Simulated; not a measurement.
Reactions of BrCu, SMILES `[Cu][Br]`.

Isolated molecules relaxed with PBE0-D4/def2-TZVP; ΔE leaves out vibrations. CCSD(T)/CBS adds triple-zeta CCSD(T) − MP2 to the extrapolated MP2 energy (def2 sets, frozen cores). This one scheme is used for every species, atoms too. DFT in def2-TZVPP. Open shells (•) are unrestricted, without spin–orbit coupling. Spin–orbit coupling would lower the free atoms: clearly for Br. Elements past krypton have def2 core potentials. For Br, I outer-core shells are correlated without core-valence functions, so the limit isn't a true one: a few kJ/mol of doubt a bond, and 10 to 20 or more in all where bonds break to atoms. Scalar relativity is left out up to krypton. Each species was taken in one conformer, which may not be the lowest.

| reaction | CCSD(T)/CBS(def2) (kJ/mol) |
| --- | --- |
| `[Cu][Br]` + HI → `[Cu][I]` + HBr | -22 |
| `[Cu][Br]` + `CC(C)(C)O` → `CC(C)(C)[O][Cu]` + HBr | 159 |
| `[Cu][Br]` + `c1ccccc1` → `[Cu][c]1ccccc1` + HBr | ? |
| `[Cu][Br]` + `[SiH3]N[SiH3]` → `[SiH3][N]([SiH3])[Cu]` + HBr | 134 |
| `[Cu][Br]` + `CC(C)(C)[O][AlH2]` → `CC(C)(C)[O][Cu]` + `[AlH2][Br]` | 127 |
| `[Cu][Br]` + `FC(F)(F)Cc1ccccc1` → `[Cu][c]1ccccc1` + `FC(F)(F)CBr` | 221 |
| 2 `[Cu][Br]` → `[Cu][Cu]` + Br₂ | ? |
| `[Cu][Br]` + `N[Si]N([SiH3])[SiH3]` → `[SiH3][N]([SiH3])[Cu]` + `N[Si]Br` | 94 |
| `[Cu][Br]` + `C[Si](C)(C)O` → `C[Si](C)(C)[O][Cu]` + HBr | ? |
| `[Cu][Br]` → Br• + Cu• | 347 |

Fill in the missing values. (Best estimate.)

The calculation gave: `[Cu][Br]` + `c1ccccc1` → `[Cu][c]1ccccc1` + HBr: +180.2 kJ/mol; 2 `[Cu][Br]` → `[Cu][Cu]` + Br₂: +275.8 kJ/mol; `[Cu][Br]` + `C[Si](C)(C)O` → `C[Si](C)(C)[O][Cu]` + HBr: +134.6 kJ/mol.

Largest T1 diagnostic: 0.029, for `CC(C)(C)[O][Cu]`, so its coupled-cluster energy is less sure.

Wall-clock times of runs on species here (2 to 18 atoms): PBE0-D4/def2-TZVPP single point (20 runs), 0.35 to 22 s each on 2 to 4 threads, plus one NVIDIA H100 GPU for 5 of the runs; PBE0-D4/def2-TZVP vibrational analysis (16 runs), 3.5 s to 4.2 min each on 2 to 4 threads, plus one NVIDIA H100 GPU for 4 of the runs. They ran on various AMD EPYC, Arm Neoverse and Intel Xeon processors (where recorded). Some hosts and some GPUs were shared, so the times are rough. The program was a development build.
